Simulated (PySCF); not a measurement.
HF2O (SMILES F[OH+]F), charge +1, singlet, at a GFN2-xTB geometry.

Here is a job for PySCF.
```python
from pyscf import gto, scf, dft

mol = gto.M(
    atom='''
F    -0.02102198    1.09099780   -0.29497178
O     0.15918872    0.00284033    0.49466221
F    -0.05000597   -1.09574117   -0.27308818
H    -0.63425824    0.01996772    1.15524200
''',
    basis='6-31g**',
    charge=1,
    verbose=4,
    symmetry=True,
)

mf = dft.RKS(mol)
mf.xc = 'r2scan'
mf.kernel()
mf.analyze()
```

Task: What does this run give for the number of basis functions, nuclear repulsion energy, HOMO-LUMO gap?

Result: 
The number of basis functions is 47 and the nuclear repulsion energy is 84.8759 Eh. The HOMO-LUMO gap is 5.55 eV.
